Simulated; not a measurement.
The thulium ion Tm3+, configuration [Xe] 4f11.5 6p0.5 (fractional occupations, a model configuration).

Method: Dirac Kohn-Sham, PBE, spin-unpolarised, spherical densities, finite nucleus; open shells fill j = l - 1/2 first; Fermi nuclear charge, rms radius 5.2256 fm; computed with a radial shooting solver on a logarithmic mesh with Libxc functionals.

Energy parts (hartree):
| part | energy |
|---|---|
| total | -13578.7416 |
| kinetic | 15032.7453 |
| electron-nucleus | -33562.5071 |
| Hartree | 5236.5236 |
| exchange-correlation | -285.5034 |

Orbitals (lengths in bohr, moments of r in powers of bohr; r(max) is where P^2 peaks; r(90%) holds 90 % of the orbital's charge):
orbital,occ.,eigenvalue (hartree),<r^4>,r(max),r(90%),<r>
1s1/2,2,-2177.092,8.083e-07,0.01261,0.0363,0.02001
2s1/2,2,-368.3201,0.0001244,0.07208,0.131,0.08431
2p1/2,2,-351.1700,0.00007591,0.05403,0.116,0.07008
2p3/2,4,-315.1527,0.0001047,0.06035,0.126,0.07747
3s1/2,2,-83.93966,0.004695,0.2035,0.324,0.2205
3p1/2,2,-76.38368,0.004201,0.1912,0.316,0.2103
3p3/2,4,-68.77963,0.005336,0.2043,0.335,0.2241
3d3/2,4,-55.87381,0.003729,0.1611,0.308,0.1973
3d5/2,6,-54.21236,0.004013,0.1648,0.313,0.2016
4s1/2,2,-17.71865,0.1135,0.4646,0.715,0.4972
4p1/2,2,-14.67655,0.1267,0.4663,0.736,0.5054
4p3/2,4,-12.95325,0.1612,0.4942,0.781,0.5370
4d3/2,4,-7.94229,0.2200,0.4956,0.846,0.5627
4d5/2,6,-7.62740,0.2379,0.5045,0.862,0.5738
4f5/2,6,-1.54725,1.177,0.4883,1.23,0.7247
4f7/2,5.5,-1.49916,1.270,0.4934,1.25,0.7363
5s1/2,2,-3.23038,3.806,1.078,1.72,1.197
5p1/2,2,-2.37021,6.003,1.166,1.93,1.325
5p3/2,4,-2.13120,7.878,1.246,2.07,1.419
6p1/2,0.5,-0.74036,218.2,3.054,4.75,3.332
6p3/2,0,-0.70176,264.3,3.231,4.98,3.503

The highest occupied level is 6p1/2 at -20.146 eV. The density falls to 0.001 e/bohr^3 at r = 3.75 bohr. Summed over all electrons, <r^2> = 37.58 bohr^2, which gives a Langevin (diamagnetic) susceptibility term of -29.8 x 10^-6 cm^3/mol. The electron density at the nucleus is 9.497e+05 e/bohr^3.

The run behind this took 0.15 s of wall time on one thread (processor not recorded).
